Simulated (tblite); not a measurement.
Species: C7H4ClFO (charge -1 and doublet state).
Atom-mapped SMILES: `[O-:1][C:2]1[CH:3]=[CH:4][CH:5]=[CH:6][C:7]([F:8])=[C:9]1[Cl:10]` (hydrogens: H11 on C3; H12 on C4; H13 on C5; H14 on C6)

A start from a force field or distance geometry was refined with GFN2-xTB geometry optimisation, gas phase in tblite. Values at the start:

| coordinate | start |
| --- | --- |
| O1–C2 | 1.403 Å |
| C2–C3 | 1.487 Å |
| C2–C9 | 1.495 Å |
| C3=C4 | 1.310 Å |
| C3–H11 | 1.092 Å |
| C4–C5 | 1.483 Å |
| C4–H12 | 1.100 Å |
| C5=C6 | 1.345 Å |
| C5–H13 | 1.066 Å |
| C6–C7 | 1.478 Å |
| C6–H14 | 1.089 Å |
| C7–F8 | 1.369 Å |
| C7=C9 | 1.315 Å |
| C9–Cl10 | 1.756 Å |
| O1–C2–C3 | 106.0° |
| O1–C2–C9 | 109.2° |
| C3–C2–C9 | 110.0° |
| C3–C4–C5 | 124.6° |
| C6–C7–F8 | 117.6° |
| C6–C7–C9 | 123.7° |
| C7–C9–Cl10 | 112.7° |
| F8–C7–C9 | 118.6° |
| O1–C2–C3–C4 | 75° |
| O1–C2–C9–C7 | -74° |
| C3–C4–C5–C6 | 26° |
| C5–C6–C7–F8 | 151° |

**Question.** How do these coordinates change at the GFN2-xTB level?

**Answer.** 
| coordinate | GFN2-xTB (Å or °) | change |
| --- | --- | --- |
| O1–C2 | 1.243 | -0.160 |
| C4–C5 | 1.376 | -0.107 |
| C6–C7 | 1.373 | -0.105 |
| C3=C4 | 1.388 | +0.078 |
| C7=C9 | 1.391 | +0.076 |
| C5=C6 | 1.413 | +0.068 |
| C2–C3 | 1.439 | -0.048 |
| C2–C9 | 1.452 | -0.043 |
| C5–H13 | 1.084 | +0.018 |
| C4–H12 | 1.089 | -0.011 |
| C7–F8 | 1.379 | +0.010 |
| C3–H11 | 1.084 | -0.008 |
| C9–Cl10 | 1.748 | -0.008 |
| C6–H14 | 1.083 | -0.006 |
| O1–C2–C3 | 119.1 | +13.1 |
| C3–C2–C9 | 121.2 | +11.2 |
| O1–C2–C9 | 119.7 | +10.5 |
| C6–C7–C9 | 131.7 | +8.0 |
| C3–C4–C5 | 130.6 | +6.0 |
| C6–C7–F8 | 112.9 | -4.7 |
| C7–C9–Cl10 | 116.1 | +3.4 |
| F8–C7–C9 | 115.4 | -3.2 |
| O1–C2–C9–C7 | 180 | -106 |
| O1–C2–C3–C4 | 180 | +105 |
| C5–C6–C7–F8 | 180 | +29 |
| C3–C4–C5–C6 | 0 | -26 |

The energy falls by 63.0 kcal/mol over 76 L-BFGS steps, the largest force on an atom goes from 5.14 to 0.006 eV/Å, and the atoms move by 0.717 Å rms after alignment. The bond that changes most is O1–C2 (ends: oxygen bonded to C; carbon bonded to 2 C and O), which shortens by 0.160 Å. Bonds longer at the end by more than 0.005 Å: 5 of 14; shorter: 9. Among the dihedrals that turn most is O1–C2–C9–C7, from -74° to 180°. Rotational constants go from 1707, 1065, 757.2 to 1599, 1153, 669.8 MHz.

Hardware: an Arm Neoverse V1 with one thread, shared host. Cost: 0.66 s.

Its GFN2-xTB frequencies are all real (lowest 57 cm⁻¹). Whether the extra electron is bound in the gas phase wasn't checked; a finite basis holds it in any case.

These are computed values.
